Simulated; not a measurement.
C₃H₉AlO, SMILES `CO[CH2][AlH][CH3]`. Total charge 0; spin multiplicity 1.

| atom | x (Å) | y (Å) | z (Å) |
| --- | --- | --- | --- |
| C1 | 0.067 | -0.683 | -1.806 |
| O2 | -0.922 | -1.056 | -0.898 |
| C3 | -1.484 | 0.070 | -0.237 |
| Al4 | -0.298 | 0.894 | 1.130 |
| C5 | 1.401 | 0.073 | 1.626 |
| H6 | 0.478 | -1.591 | -2.249 |
| H7 | 0.887 | -0.131 | -1.316 |
| H8 | -0.336 | -0.046 | -2.607 |
| H9 | -2.382 | -0.296 | 0.280 |
| H10 | -1.862 | 0.798 | -0.974 |
| H11 | -0.817 | 2.212 | 1.863 |
| H12 | 1.518 | 0.018 | 2.713 |
| H13 | 1.508 | -0.934 | 1.217 |
| H14 | 2.242 | 0.672 | 1.256 |

What are the harmonic wavenumbers in cm⁻¹ at PBE0-D4/def2-TZVP (finite differences of forces, unscaled)? (Estimate.)

Computed: 65, 80, 97, 124, 220, 299, 361, 416, 524, 561, 582, 685, 715, 766, 959, 1146, 1176, 1212, 1215, 1250, 1292, 1435, 1437, 1442, 1469, 1477, 1495, 1887, 2948, 2962, 3005, 3032, 3036, 3104, 3128, 3131.

Is this a minimum?

Yes, all 36 modes are real.

Give the ideal-gas thermochemistry at 298.15 K and 1 bar (rigid rotor, harmonic oscillator; point group C1, symmetry number 1).

Zero-point energy 291.5 kJ/mol; H(298) − E = 316.3 kJ/mol; entropy 373.7 J/(mol·K), of which translation 164.7, rotation 112.6, vibration 96.4; G(298) − E = 204.8 kJ/mol. Modes under 100 cm⁻¹ are hindered rotations or soft bends, so the harmonic entropy is rough.

And at 400, 500, 600, 800 and 1000 K?


```json
{"T (K)": "400", "H − E (kJ/mol)": "330.4", "S (J/mol/K)": "414.4", "G − E (kJ/mol)": "164.7"}
{"T (K)": "500", "H − E (kJ/mol)": "346.8", "S (J/mol/K)": "450.9", "G − E (kJ/mol)": "121.4"}
{"T (K)": "600", "H − E (kJ/mol)": "365.3", "S (J/mol/K)": "484.5", "G − E (kJ/mol)": "74.6"}
{"T (K)": "800", "H − E (kJ/mol)": "407.3", "S (J/mol/K)": "544.8", "G − E (kJ/mol)": "-28.5"}
{"T (K)": "1000", "H − E (kJ/mol)": "454.7", "S (J/mol/K)": "597.5", "G − E (kJ/mol)": "-142.8"}
```

Wall times of runs on this molecule (14 atoms): PBE0-D4/def2-TZVP relaxation, 42 s; PBE0-D4/def2-TZVP vibrational analysis, 3.9 min. They ran on 4 threads of Arm Neoverse V1 (where recorded). Some hosts were shared, so the times are rough. The program was a development build.
